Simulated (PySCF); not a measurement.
**From property to molecule**

Computed with PySCF 2.14.0, quadratic response CAM-B3LYP/aug-cc-pVDZ first hyperpolarisability, Taylor convention, gas phase. Geometry: PBE0-D3(BJ)/def2-SVP.

Each molecule in one low-energy conformer.

The calculation is non-relativistic, which matters for the atoms heavier than Zn.

Problem. Which molecule gives static β vector norm (au) = 504; static β HRS (au) = 224; S1 (eV) = 3.16?
A. C=C(C)C(C)(C)CC
B. CB(C)C(F)=C=C=C=CF
C. C=C(C)CC(C)(C)C
D. CC(C)=C(C)C(C)C

Solution. B.

All values:
| molecule | static β vector norm (au) | static β HRS (au) | S1 (eV) |
| --- | --- | --- | --- |
| CB(C)C(F)=C=C=C=CF | 504 | 224 | 3.16 |
| CC(C)=C(C)C(C)C | 49 | 28 | 5.54 |
| C=C(C)CC(C)(C)C | 34 | 31 | 6.17 |
| C=C(C)C(C)(C)CC | 64 | 25 | 6.35 |
| C[Se]c1cncs1 | 220 | 122 | 4.35 |
| CC(C)C1CCCC1 | 38 | 18 | 7.83 |

Time and hardware: 6 timed runs behind this (inputs of 12 to 24 atoms) took 45 s to 2.4 min of wall time each (median 1.7 min), on one thread of various AMD EPYC, Arm Neoverse and Intel Xeon processors. The hosts were shared, so the times are rough.
